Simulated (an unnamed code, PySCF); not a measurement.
C$_{4}$H$_{9}$ClSi$_{2}$, singlet, geometry from GFN2-xTB, with bond 15-7 at 1.4 times its length. Base run: CASSCF(6,6)/STO-3G (PySCF).

PySCF was given this input:
```python
from pyscf import gto, scf, mcscf
import numpy

mol = gto.Mole()
mol.atom = '''
    Si    2.432236   -0.337354    0.634901
    Cl    2.319219    0.939882    2.204140
    C     0.771505   -0.406692   -0.170187
    C    -0.325174   -0.436954   -0.683719
    Si   -2.018549   -0.465305   -1.452270
    C    -2.419020    1.291938   -2.058188
    C    -3.258784   -1.017625   -0.121086
    H     2.788284   -1.659797    1.144243
    H     3.416550    0.183740   -0.310988
    H    -1.987359   -1.418379   -2.575055
    H    -3.403034    1.337716   -2.516609
    H    -1.695866    1.625262   -2.796592
    H    -2.403343    2.006033   -1.239278
    H    -4.271715   -1.049970   -0.512888
    H    -3.254016   -0.069209    1.068450
    H    -3.017623   -2.009199    0.250453
'''
mol.basis = 'sto-3g'
mol.charge = 0
mol.spin = 0
mol.verbose = 3
mol.build()

mf = scf.RHF(mol)
mf.kernel()
mc = mcscf.CASSCF(mf, 6, 6)
mc.fix_spin_(ss=0.0)
mc.kernel()
occ = numpy.linalg.eigvalsh(mc.fcisolver.make_rdm1(mc.ci, mc.ncas, mc.nelecas))[::-1]
ss = mc.fcisolver.spin_square(mc.ci, mc.ncas, mc.nelecas)[0]
print('natural occupations', occ.round(4), ' <S^2>', round(ss, 4))
```

Programs used: unnamed code, PySCF; a row that names a program was run with it.

The base run was repeated with changes; each row names its change, and settings that it needs were set with it.

| change | ΔE vs base (mEh) | natural occupations | <S^2> of the state |
|---|---|---|---|
| base | 0.000 | 1.92 1.92 1.92 0.08 0.08 0.08 | 0.00 |
| active space = 4 electrons, 5 orbitals | ___ | ___ | 0.00 |
| correction = SC-NEVPT2 | ___ | 1.92 1.92 1.92 0.08 0.08 0.08 | 0.00 |
| active space = 4 electrons, 3 orbitals | 95.313 | 2.00 1.92 0.08 | 0.00 |
| start = MP2 natural orbitals | 0.000 | 1.92 1.92 1.92 0.08 0.08 0.08 | 0.00 |
| orbitals = fixed (CASCI); correction = SC-NEVPT2 | ___ | ___ | 0.00 |
| code = unnamed | 0.030 | - | - |
| fix_spin_ = off | 0.000 | 1.92 1.92 1.92 0.08 0.08 0.08 | 0.00 |
| active space = 6 electrons, 8 orbitals | -1.217 | 1.92 1.92 1.92 0.08 0.08 0.08 0.00 0.00 | 0.00 |
| active space = 2 electrons, 2 orbitals | 96.543 | 1.92 0.08 | 0.00 |
| conv_tol = 1e-5 | 0.000 | 1.92 1.92 1.92 0.08 0.08 0.08 | 0.00 |

Problem. What belongs in the gaps?

Solution. 
- active space = 4 electrons, 5 orbitals, ΔE vs base (mEh): 39.566
- active space = 4 electrons, 5 orbitals, natural occupations: 1.92 1.92 0.08 0.08 0.00
- correction = SC-NEVPT2, ΔE vs base (mEh): -238.1
- orbitals = fixed (CASCI); correction = SC-NEVPT2, ΔE vs base (mEh): -226.5
- orbitals = fixed (CASCI); correction = SC-NEVPT2, natural occupations: 2.00 1.98 1.96 0.04 0.02 0.00

Active orbitals are taken around the Fermi level unless the row says otherwise; CASSCF can end in different local minima, and two programs can end on different orbitals. State-averaged rows give the lowest state.
